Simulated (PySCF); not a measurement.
## [Dy(CH3)3(H2O)]−: one run

[Dy(CH3)3(H2O)]− (singlet in the valence; each metal's 4f electrons, 10 of them, lie in its core potential, out of spins and levels). PySCF 2.14.0, RKS B3LYP, Dy lcecp-0-SVP with ECP56, C def2-SVP, H def2-SVP, O def2-SVP; non-relativistic Hamiltonian with scalar-relativistic core potentials where named; density fitting; no spin-orbit coupling. Purpose: level B3LYP. The geometry is a saddle point of the state and level it was relaxed for.

```python
mol = gto.M(atom='''
Dy     0.30464    -0.30464    -0.24547
C      1.23269     1.89519     1.01398
H      1.95895     2.38862     0.32914
H      0.72811     2.73701     1.53613
H      1.86417     1.43459     1.80872
C     -1.89519    -1.23269     1.01398
H     -2.38862    -1.95895     0.32914
H     -1.43459    -1.86417     1.80872
H     -2.73701    -0.72811     1.53613
C      1.84711    -1.84711    -1.79308
H      1.71996    -1.71996    -2.89137
H      2.93632    -1.69123    -1.62135
H      1.69123    -2.93632    -1.62135
O     -1.51138     1.51138    -0.16914
H     -0.73243     1.83764     0.35602
H     -1.83764     0.73243     0.35602''',
    basis={'Dy': 'lcecp-0-SVP', 'C': 'def2-SVP', 'H': 'def2-SVP', 'O': 'def2-SVP'},
    ecp={'Dy': 'lcecp-0-SVP'},
    charge=-1, spin=0)
mf = dft.RKS(mol, xc='B3LYP')
mf.grids.atom_grid = (75, 302)  # f atoms: unpruned, at least (60, 302)
mf = mf.density_fit()  # fitting sets: Dy AutoAux, C def2-universal-JKFIT, H def2-universal-JKFIT, O def2-universal-JKFIT
mf.conv_tol = 1e-08; mf.max_cycle = 55
mf.kernel(dm0)  # dm0: converged density of the relaxed state
mf.nuc_grad_method().kernel()
```

Run from Python with OMP_NUM_THREADS=4; the lines above give its settings. Where DIIS fails, smearing, a level shift and second-order steps follow.
It took 20 s on 4 threads of Intel(R) Xeon(R) Processor @ 2.50GHz (Skylake/Cascade Lake) (shared host), from an already converged density.

The 4f levels lie in the core potential and are missing.

Question: What are the Mulliken charges and spins?

Answer: 
```
atom  charge (e)  spin (e)
 Dy1       0.524     0.000
  C2      -0.455     0.000
  H3      -0.022     0.000
  H4      -0.042     0.000
  H5      -0.026     0.000
  C6      -0.455     0.000
  H7      -0.022     0.000
  H8      -0.026     0.000
  H9      -0.042     0.000
 C10      -0.410     0.000
 H11      -0.043     0.000
 H12      -0.036     0.000
 H13      -0.036     0.000
 O14      -0.322     0.000
 H15       0.206     0.000
 H16       0.206     0.000
```
The spin of the 4f electrons in the core isn't counted.

Question: What forces act on the atoms (eV/Å)?

Answer: 
```
Dy   0.04 -0.04 -0.03
C    0.03  0.03  0.03
H    0.03  0.02 -0.02
H   -0.01  0.03  0.02
H    0.03 -0.01  0.03
C   -0.03 -0.03  0.03
H   -0.02 -0.03 -0.02
H    0.01 -0.03  0.03
H   -0.03  0.01  0.02
C    0.01 -0.01 -0.01
H    0.00  0.00 -0.05
H    0.04  0.00  0.00
H    0.00 -0.04  0.00
O   -0.08  0.08 -0.13
H    0.06  0.09  0.05
H   -0.09 -0.06  0.05
```
Forces carry noise of the integration grid, about 0.01 to 0.03 eV/Å.

The geometry was relaxed with PBE0 (Dy lcecp-0-SVP with ECP56, C def2-SVP, H def2-SVP, O def2-SVP).

An lcecp potential fixes the number of 4f electrons, so in runs with it no electron can move into or out of that shell; real Dy(II) is rare or takes another configuration.
